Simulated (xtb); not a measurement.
C₂H₁₀Al₂O₄, singlet, at a GFN2-xTB geometry (such geometries of metal compounds can be far from the true shape).

The xtb input:
```
$ xtb mol.xyz --gfn 0 --json

# file mol.xyz
18

Al     1.27861664    -0.10478913    -0.00879224
Al    -1.27847983     0.10484609     0.02037651
C     -0.03670196     1.75562341    -0.31964601
H      0.98916116     1.90607584     0.06485734
H     -0.64017985     2.51850419     0.18371512
H     -0.01312590     2.02294181    -1.37683142
O      1.80905857    -0.01905133     1.54985466
H      2.01234836    -0.03476708     2.47020330
O      2.29792983     0.02830284    -1.29494058
H      2.83484455     0.05258999    -2.06927220
C      0.02934674    -1.75868539    -0.30314788
H     -0.98713227    -1.90523122     0.10693582
H      0.64463238    -2.51665061     0.19329687
H     -0.01915844    -2.03638178    -1.35680243
O     -1.77195451     0.03449775     1.59188330
H     -1.95345427     0.05928468     2.51657720
O     -2.32786724    -0.04076578    -1.23997014
H     -2.88291617    -0.07260220    -2.00112969
```

Problem. What does this run give for the total energy, partial charges in atom order, HOMO-LUMO gap?

Solution. 
The total energy comes out as -25.410249 Ha. The partial charges in atom order is Al1 0.43, Al2 0.43, C3 -0.31, H4 0.15, H5 0.13, H6 0.13, O7 -0.61, H8 0.35, O9 -0.62, H10 0.35, C11 -0.31, H12 0.15, H13 0.13, H14 0.13, O15 -0.61, H16 0.35, O17 -0.62, H18 0.35 and the HOMO-LUMO gap is 5.57 eV.
